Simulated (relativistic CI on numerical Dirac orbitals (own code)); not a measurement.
**Ts XVII: q coefficients and field-shift factors**

Computed by Dirac-Coulomb-Breit CI, KLI orbitals optimised for each configuration, derivatives by finite differences, unscaled Slater integrals, QED left out (own radial code, finite nucleus).

Configurations in the expansion (outside the closed core [Xe] 4f14 5d10 5f14 6s2): 6p6 6d, 6p6 7s, 6p6 6f, 6p5 6d2, 6p6 7p, 6p5 6d 6f, 6p6 7d. Double excitations out of closed p, d and f shells are left out; levels of such configurations are missing from the list, as are those of other unlisted configurations, and high levels can miss mixing partners.

With x = (α/α₀)² − 1 an excitation energy changes as ω = ω₀ + qx; K = 2q/ω₀ is the relative enhancement. Terms are leading LS components, so labels can repeat. The field-shift factor is F = δν/δ⟨r²⟩ for the transition from the lowest level.

Lowest level 6p6 6d 2D_3/2.

| Level | ω₀ (cm⁻¹) | q (cm⁻¹) | F (GHz/fm²) |
| --- | --- | --- | --- |
| 6p6 6d 2D_5/2 | 71954 | 62040 | 104 |
| 6p6 7s 2S_1/2 | 323663 | -528500 | 5460 |
| 6p6 7p 2P°_1/2 | 487488 | -450200 | 1620 |
| 6p5 6d2 4D°_3/2 | 508321 | 27690 | 274 |
| 6p5 6d2 4D°_1/2 | 510782 | 11390 | 344 |
| 6p5 6d2 4F°_5/2 | 520853 | 29310 | 280 |
| 6p5 6d2 2G°_7/2 | 527834 | 26980 | 276 |
| 6p5 6d2 2P°_3/2 | 551993 | 32240 | 285 |
| 6p5 6d2 4D°_5/2 | 571494 | 87800 | 374 |
| 6p5 6d2 4D°_7/2 | 584142 | 90370 | 380 |
| 6p5 6d2 4G°_9/2 | 584162 | 88900 | 379 |
| 6p5 6d2 4D°_3/2 | 591364 | 90870 | 378 |
| 6p5 6d2 4P°_5/2 | 592769 | 90530 | 382 |

At this charge energies of transitions that change n are usually good to better than 1 %, and those within a shell (Δn = 0) to a few per cent.

Problem. Which transition from the lowest level has the largest |K|?

Solution. 6p6 7s 2S_1/2 at 323663 cm⁻¹, K = -3.27.
